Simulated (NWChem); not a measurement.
Species: CH6AlClO; SMILES of its parts OC.[AlH2][Cl]

```xyz
10

Al     1.0989    -0.2763     0.1370
H      1.5002     0.0390     1.6576
H      2.1960    -0.2882    -1.0304
Cl    -0.6021    -1.5935    -0.0662
C     -1.0069     1.9059     0.2464
O      0.1823     1.4169    -0.4114
H     -0.7590     2.3791     1.2185
H     -1.6395     1.0149     0.4135
H     -1.5342     2.6193    -0.4158
H      0.7694     2.1472    -0.6862
```
Atoms are numbered in this order, from 1.

All runs: NWChem. The geometry was optimised at PBE-D3(BJ)/def2-SVP. Ions are spin-unrestricted doublets at the neutral geometry; other ion states weren't tried.

Task: Among these, which level gives the highest value of “−ε(HOMO) (eV)”?
A. PBE/def2-SVP
B. r2SCAN/def2-SVP
C. Hartree-Fock/def2-SVP
D. B3LYP/def2-SVP

Result: C, Hartree-Fock/def2-SVP. Values: PBE/def2-SVP 6.14; r2SCAN/def2-SVP 6.51; B3LYP/def2-SVP 7.20; Hartree-Fock/def2-SVP 10.64
